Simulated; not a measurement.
Molecular dynamics of H5NS2Si2

input.yaml

```yaml
crystal:
  periodic: [false, false, false]
  atoms:
    - { symbol: S, position_ang: [-0.77911, 2.114153, 1.65116] }
    - { symbol: S, position_ang: [-0.013234, 0.39342, 2.516873] }
    - { symbol: Si, position_ang: [-0.1826, -1.020851, 0.935046] }
    - { symbol: "N", position_ang: [0.897893, -0.600211, -0.342028] }
    - { symbol: Si, position_ang: [0.755617, -0.922178, -2.041098] }
    - { symbol: H, position_ang: [-2.029802, 1.971914, 2.093044] }
    - { symbol: H, position_ang: [-1.494114, -0.940976, 0.36213] }
    - { symbol: H, position_ang: [1.85513, -0.426713, -0.037773] }
    - { symbol: H, position_ang: [1.654408, -0.034021, -2.711819] }
    - { symbol: H, position_ang: [-0.581189, -0.585839, -2.422634] }
magnetization:
  spin_polarized: true
basis:
  gaussian: { orbitals: STO-3G }
hamiltonian:
  xc: hf
md:
  timestep: 3.0
  n_steps: 40
  ensemble: nve
  temperature: 400.0
  initial_velocities: maxwell_boltzmann
  seed: 838090
```

Launched with:

```bash
$ dft run input.yaml --threads 1 --pin off --max-ram 2048MiB --backend cpu --events-out ev --progress --plain --runs-dir out
```

It starts from a relaxed structure.

Output, in part (step lines, the closing report, with atoms numbered from 0):

```
md step     0: t =     0.00 fs  T =   400.0 K  F+E_penalty+E_count = -38481.57001332 eV  E_kin = 0.413632 eV  conserved = -38481.15638133 eV  (131 SCF iters)
md step     1: t =     3.00 fs  T =   273.1 K  F+E_penalty+E_count = -38481.28656387 eV  E_kin = 0.282410 eV  conserved = -38481.00415367 eV  (35 SCF iters)
md step     2: t =     6.00 fs  T =   449.9 K  F+E_penalty+E_count = -38481.11053088 eV  E_kin = 0.465202 eV  conserved = -38480.64532924 eV  (34 SCF iters)
md step     3: t =     9.00 fs  T =   217.2 K  F+E_penalty+E_count = -38478.61274328 eV  E_kin = 0.224567 eV  conserved = -38478.38817589 eV  (48 SCF iters)
md step     4: t =    12.00 fs  T =  1598.6 K  F+E_penalty+E_count = -38480.86353970 eV  E_kin = 1.653113 eV  conserved = -38479.21042645 eV  (37 SCF iters)
md step     5: t =    15.00 fs  T = 1093207.0 K  F+E_penalty+E_count = -38432.93804730 eV  E_kin = 1130.463453 eV  conserved = -37302.47459383 eV  (39 SCF iters)
md step     6: t =    18.00 fs  T = 4581814.9 K  F+E_penalty+E_count = -38468.78535038 eV  E_kin = 4737.963146 eV  conserved = -33730.82220433 eV  (139 SCF iters)
md step     7: t =    21.00 fs  T = 4581262.5 K  F+E_penalty+E_count = -38471.24335858 eV  E_kin = 4737.391875 eV  conserved = -33733.85148384 eV  (206 SCF iters)
md step     8: t =    24.00 fs  T = 4581756.7 K  F+E_penalty+E_count = -38471.52591112 eV  E_kin = 4737.902970 eV  conserved = -33733.62294145 eV  (249 SCF iters)
md step     9: t =    27.00 fs  T = 4581868.1 K  F+E_penalty+E_count = -38471.24543977 eV  E_kin = 4738.018157 eV  conserved = -33733.22728275 eV  (305 SCF iters)
md step    10: t =    30.00 fs  T = 4581889.1 K  F+E_penalty+E_count = -38470.50676464 eV  E_kin = 4738.039824 eV  conserved = -33732.46694110 eV  (291 SCF iters)
md step    11: t =    33.00 fs  T = 4581689.3 K  F+E_penalty+E_count = -38470.07263312 eV  E_kin = 4737.833254 eV  conserved = -33732.23937893 eV  (327 SCF iters)
md step    12: t =    36.00 fs  T = 4582200.4 K  F+E_penalty+E_count = -38471.19911372 eV  E_kin = 4738.361778 eV  conserved = -33732.83733544 eV  (524 SCF iters)
md step    13: t =    39.00 fs  T = 4583004.6 K  F+E_penalty+E_count = -38471.96225566 eV  E_kin = 4739.193342 eV  conserved = -33730.53112985 eV  (1140 SCF iters)
md step    14: t =    42.00 fs  T = 4588456.4 K  F+E_penalty+E_count = -38470.86365914 eV  E_kin = 4744.830989 eV  conserved = -33723.79488673 eV  (119 SCF iters)
md step    15: t =    45.00 fs  T = 4587697.5 K  F+E_penalty+E_count = -38470.33121709 eV  E_kin = 4744.046164 eV  conserved = -33724.04726981 eV  (110 SCF iters)
md step    16: t =    48.00 fs  T = 4587874.3 K  F+E_penalty+E_count = -38470.52406601 eV  E_kin = 4744.229007 eV  conserved = -33724.05727508 eV  (121 SCF iters)
md step    17: t =    51.00 fs  T = 4587906.5 K  F+E_penalty+E_count = -38470.65495965 eV  E_kin = 4744.262301 eV  conserved = -33724.15487462 eV  (116 SCF iters)
md step    18: t =    54.00 fs  T = 4588307.2 K  F+E_penalty+E_count = -38471.50414409 eV  E_kin = 4744.676635 eV  conserved = -33724.58972572 eV  (65 SCF iters)
md step    19: t =    57.00 fs  T = 4588343.5 K  F+E_penalty+E_count = -38471.33999275 eV  E_kin = 4744.714184 eV  conserved = -33724.38802495 eV  (49 SCF iters)
md step    20: t =    60.00 fs  T = 4588795.5 K  F+E_penalty+E_count = -38471.97952681 eV  E_kin = 4745.181586 eV  conserved = -33724.56015680 eV  (41 SCF iters)
md step    21: t =    63.00 fs  T = 4588905.3 K  F+E_penalty+E_count = -38471.62462277 eV  E_kin = 4745.295180 eV  conserved = -33724.09165936 eV  (36 SCF iters)
md step    22: t =    66.00 fs  T = 4589491.3 K  F+E_penalty+E_count = -38472.14514316 eV  E_kin = 4745.901128 eV  conserved = -33724.00623154 eV  (39 SCF iters)
md step    23: t =    69.00 fs  T = 4589707.4 K  F+E_penalty+E_count = -38472.32044997 eV  E_kin = 4746.124550 eV  conserved = -33723.95811618 eV  (39 SCF iters)
md step    24: t =    72.00 fs  T = 4589940.2 K  F+E_penalty+E_count = -38472.90871204 eV  E_kin = 4746.365306 eV  conserved = -33724.30562229 eV  (36 SCF iters)
md step    25: t =    75.00 fs  T = 4589625.1 K  F+E_penalty+E_count = -38472.57752199 eV  E_kin = 4746.039444 eV  conserved = -33724.30029430 eV  (33 SCF iters)
md step    26: t =    78.00 fs  T = 4588935.3 K  F+E_penalty+E_count = -38471.45626957 eV  E_kin = 4745.326227 eV  conserved = -33723.89225918 eV  (35 SCF iters)
md step    27: t =    81.00 fs  T = 4588708.0 K  F+E_penalty+E_count = -38471.24741066 eV  E_kin = 4745.091099 eV  conserved = -33723.91852840 eV  (36 SCF iters)
md step    28: t =    84.00 fs  T = 4588576.6 K  F+E_penalty+E_count = -38471.22294931 eV  E_kin = 4744.955238 eV  conserved = -33724.02992743 eV  (35 SCF iters)
md step    29: t =    87.00 fs  T = 4588849.2 K  F+E_penalty+E_count = -38471.96293562 eV  E_kin = 4745.237166 eV  conserved = -33724.48798609 eV  (36 SCF iters)
md step    30: t =    90.00 fs  T = 4588849.2 K  F+E_penalty+E_count = -38471.82049572 eV  E_kin = 4745.237107 eV  conserved = -33724.34560517 eV  (36 SCF iters)
md step    31: t =    93.00 fs  T = 4589106.3 K  F+E_penalty+E_count = -38472.25401606 eV  E_kin = 4745.503028 eV  conserved = -33724.51320443 eV  (37 SCF iters)
md step    32: t =    96.00 fs  T = 4589185.8 K  F+E_penalty+E_count = -38472.15407640 eV  E_kin = 4745.585179 eV  conserved = -33724.33111341 eV  (32 SCF iters)
md step    33: t =    99.00 fs  T = 4589172.6 K  F+E_penalty+E_count = -38471.86381032 eV  E_kin = 4745.571564 eV  conserved = -33724.05446304 eV  (34 SCF iters)
md step    34: t =   102.00 fs  T = 4589132.2 K  F+E_penalty+E_count = -38471.85692568 eV  E_kin = 4745.529824 eV  conserved = -33724.08931828 eV  (36 SCF iters)
md step    35: t =   105.00 fs  T = 4588831.5 K  F+E_penalty+E_count = -38471.61562896 eV  E_kin = 4745.218857 eV  conserved = -33724.15898822 eV  (40 SCF iters)
md step    36: t =   108.00 fs  T = 4588537.8 K  F+E_penalty+E_count = -38471.69092408 eV  E_kin = 4744.915176 eV  conserved = -33724.53796460 eV  (49 SCF iters)
md step    37: t =   111.00 fs  T = 4588112.5 K  F+E_penalty+E_count = -38471.08156085 eV  E_kin = 4744.475332 eV  conserved = -33724.36844516 eV  (44 SCF iters)
md step    38: t =   114.00 fs  T = 4588326.3 K  F+E_penalty+E_count = -38471.40571729 eV  E_kin = 4744.696378 eV  conserved = -33724.47155547 eV  (40 SCF iters)
md step    39: t =   117.00 fs  T = 4588457.2 K  F+E_penalty+E_count = -38471.38897039 eV  E_kin = 4744.831788 eV  conserved = -33724.31939903 eV  (44 SCF iters)
md step    40: t =   120.00 fs  T = 4588334.9 K  F+E_penalty+E_count = -38471.34726143 eV  E_kin = 4744.705309 eV  conserved = -33724.40416863 eV  (621 SCF iters)
Total energy: -38471.34726143 eV, -1413.7959350417 hartree
Atom 0 at    -1.003989     2.102419     2.091358 Å, force     0.487223    -0.135969    -0.019375 eV/Å
Atom 1 at     0.397068     0.562132     2.065154 Å, force    -2.238602    -2.026243    -1.339957 eV/Å
Atom 2 at    -0.801531    -1.109555     0.852772 Å, force     1.970549     4.798302    -0.734276 eV/Å
Atom 3 at   -61.362499     3.200357   -30.037989 Å, force     0.000000    -0.000000     0.000000 eV/Å
Atom 4 at     1.040334    -0.910910    -1.039563 Å, force    -0.115804     0.285981     2.776029 eV/Å
Atom 5 at    -1.795662     1.576162     3.017471 Å, force    -0.153298     0.017514     0.203860 eV/Å
Atom 6 at    -1.858933    -0.041897     0.409627 Å, force     1.496787    -2.166128     0.567701 eV/Å
Atom 7 at   874.092896   -48.168826   411.453106 Å, force    -0.000000     0.000000    -0.000000 eV/Å
Atom 8 at     2.157258    -0.504147    -0.040534 Å, force    -1.446855    -0.773459    -1.453981 eV/Å
Atom 9 at    -4.616659    -8.524233   -30.152712 Å, force    -0.000000     0.000000    -0.000000 eV/Å
Dipole moment:     0.083024    -0.667793    -0.545690 e Å
```

All steps were run. The conserved energy changed by up to 480000 meV per atom, so the integration failed: the time step of 3 fs is too long for the fastest motions that this run met, and the later frames carry no physical meaning.

Parted: Si3–N4 1.72 → 68.12 Å, N4–Si5 1.74 → 68.93 Å, N4–H8 1.02 → 1035.68 Å, Si5–H10 1.43 → 30.62 Å. It ends as H + H + H3S2Si2 + N. Pairs count as bonded within 1.25 times the sum of covalent radii (0.12 Å more for H–H).

Last frame:

```xyz
10
Properties=species:S:1:pos:R:3
S -1.004 2.102 2.091
S 0.397 0.562 2.065
Si -0.801 -1.110 0.853
N -61.362 3.200 -30.038
Si 1.040 -0.911 -1.040
H -1.796 1.576 3.018
H -1.859 -0.042 0.410
H 874.093 -48.169 411.453
H 2.157 -0.504 -0.041
H -4.617 -8.524 -30.153
```

Time of the run: 2.3 min on 1 thread of Arm Neoverse V2, with other jobs on the host, peak memory 0.19 GiB.
